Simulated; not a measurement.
Results of a calculation; reference values are marked as such.
The polonium ion Po62+, 22 electrons, occupied as [Ar] 3d4. Level of theory: non-relativistic Kohn-Sham, PBE, spin-polarised, spherical densities, point nucleus; open shells are filled with parallel spins first (spin-orbit coupling, left out, can overturn this in heavy ions); relativity is left out, which matters for an element this heavy (a radial shooting solver on a logarithmic mesh with Libxc functionals).

Normalised radial functions P(r) = r R(r), r in bohr:

```
   r/bohr * 3p up, o 3d up (the largest magnitude, 2.74, reaches the edge; | marks zero, & curves that meet)
 0.001983                             &
 0.002218                             &
 0.002461                             &
 0.002753                             &
 0.003079                             o*
 0.003417                             o*
 0.003821                             o*
  0.00424                             o*
 0.004743                             o*
 0.005305                             o*
 0.005886                             o *
 0.006584                             o *
 0.007364                             o  *
 0.008171                             o  *
  0.00914                             o   *
  0.01022                             o   *
  0.01134                             o    *
  0.01269                             o     *
  0.01408                             |o     *
  0.01575                             |o      *
  0.01761                             |o       *
  0.01954                             |o        *
  0.02186                             | o         *
  0.02445                             |  o         *
  0.02713                             |  o          *
  0.03035                             |   o          *
  0.03367                             |    o          *
  0.03766                             |      o        *
  0.04212                             |       o       *
  0.04674                             |         o    *
  0.05228                             |           o*
  0.05848                             |          *  o
  0.06489                             |      *         o
  0.07258                             |  *               o
  0.08118                           * |                     o
  0.09007                     *       |                       o
   0.1007                *            |                         o
   0.1118           *                 |                          o
    0.125      *                      |                          o
   0.1399   *                         |                         o
   0.1552  *                          |                        o
   0.1736   *                         |                      o
   0.1942     *                       |                  o
   0.2154        *                    |               o
    0.241            *                |           o
   0.2695                 *           |        o
   0.2991                    *        |     o
   0.3345                       *     |   o
   0.3712                          *  | o
   0.4151                           * |o
   0.4643                            *|o
   0.5152                             &
   0.5763                             &
```

3p up: eigenvalue -7007.7 eV, 1 radial node at r = 0.0771 bohr, <r> = 0.170 bohr, 90 % of the charge inside 0.251 bohr. 3d up: eigenvalue -6675.6 eV, 0 radial nodes, <r> = 0.146 bohr, 90 % of the charge inside 0.223 bohr.

Time and hardware: the run behind this needed 0.09 s of wall time on one thread (processor not recorded).
